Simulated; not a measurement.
Reactions of `O[SiH](F)[SiH2]I`.

Calculated with an electronic-structure code (gas phase, PBE0-D4/def2-TZVP geometries, no zero-point term in ΔE). CBS: MP2 limit from def2 TZ/QZ plus the TZ coupled-cluster correction, frozen cores. This one scheme is used for every species. DFT in def2-TZVPP. def2 core potentials past Kr. For I outer-core shells are correlated without core-valence functions, which leaves a few kJ/mol of doubt a bond. One conformer a species, not always the lowest.

```tsv
reaction	PBE-D4 (kJ/mol)	ωB97X-V (kJ/mol)	B2PLYP (kJ/mol)
`O[SiH](F)[SiH2]I` + H₂O → `O[SiH2]I` + `O[SiH2]F`	-76	-99	-110
`O[SiH](F)[SiH2]I` → `O[Si]F` + `[SiH3]I`	136	138	117
`O[SiH](F)[SiH2]I` → `O[SiH2]I` + `F[SiH]`	225	224	204
`O[SiH](F)[SiH2]I` + `CN[SiH2]Cl` → `CN([SiH2]Cl)[SiH](O)F` + `[SiH3]I`	-56	-77	-78
`O[SiH](F)[SiH2]I` → `O[SiH]` + `F[SiH2]I`	212	213	192
```

Q: Give the CCSD(T)/CBS values in the same order. (Estimate.)

A: The calculation gave: -97, 133, 217, -80, 205 kJ/mol.

Largest T1 diagnostic: 0.016, for `O[SiH]`.

Wall times of runs on species here: PBE0-D4/def2-TZVP vibrational analysis (10 runs), 0.8 s to 6.1 min each. They ran on 2 to 4 threads of AMD EPYC or Arm Neoverse V2 (where recorded). Some shared hosts; development build.
